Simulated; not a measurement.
Reactions of C₂H₈OSSi (`C[SiH](S)CO`).

Gas-phase electronic energies from the program, PBE0-D4/def2-TZVP geometries. CCSD(T)/CBS adds triple-zeta CCSD(T) − MP2 to the extrapolated MP2 energy (def2 sets, frozen cores). This one scheme is used for every species. DFT in def2-TZVPP. Triplets are unrestricted, without spin–orbit coupling. For Br outer-core shells are correlated without core-valence functions, which leaves a few kJ/mol of doubt a bond. Scalar relativity is left out up to krypton. Each species was taken in one conformer, which may not be the lowest. Close contacts that the SMILES don't draw, and that count in the energies: Al···S 2.63 Å in `C[SiH](S)[AlH][OH]`.

```csv
reaction,r2SCAN-D4 (kJ/mol),CCSD/CBS(def2) (kJ/mol),HF/CBS(def2) (kJ/mol),ωB97M-V (kJ/mol),CCSD(T)/CBS(def2) (kJ/mol)
`C[SiH](S)CO` → `[CH2]` (triplet) + `C[SiH](O)S`,244,250,104,270,263
`C[SiH](S)CO` + `CNBF` → `CN[SiH](C)S` + `OCBF`,76,70,63,74,72
`C[SiH](S)CO` + `[Cl][Zn][Br]` → `OC[SiH](S)Cl` + `[CH3][Zn][Br]`,34,43,62,33,40
`C[SiH](S)CO` → `CCO` + `[SiH]S`,202,185,162,187,188
`C[SiH](S)CO` → `CO[SiH2]CS`,22,12,-10,18,15
`C[SiH](S)CO` → `[CH2]` (triplet) + `OC[SiH2]S`,467,472,325,489,485
`C[SiH](S)CO` + `[OH][AlH][C]#CS` → `C[SiH](S)[AlH][OH]` + `OCC#CS`,82,93,104,90,91
`C[SiH](S)CO` + `CCCCS` → `OC[SiH2]S` + `CCCCSC`,58,54,49,55,54
`C[SiH](S)CO` → `OCC[SiH2]S`,30,23,16,26,24
`C[SiH](S)CO` + `FCCCS` → `C[SiH](F)CO` + `SCCCS`,-93,-105,-108,-96,-103
```

Largest T1 diagnostic: 0.016, for `[SiH]S`.

Wall-clock times of runs on species here (3 to 18 atoms): PBE0-D4/def2-TZVPP single point (22 runs), 0.5 to 5.5 s each on 2 to 4 threads, plus one NVIDIA H100 GPU for one of the runs; PBE0-D4/def2-TZVP vibrational analysis (15 runs), 1.9 s to 4.7 min each on 2 to 4 threads. They ran on various AMD EPYC, Arm Neoverse and Intel Xeon processors (where recorded). Some hosts and some GPUs were shared with other jobs. The program was a development build.
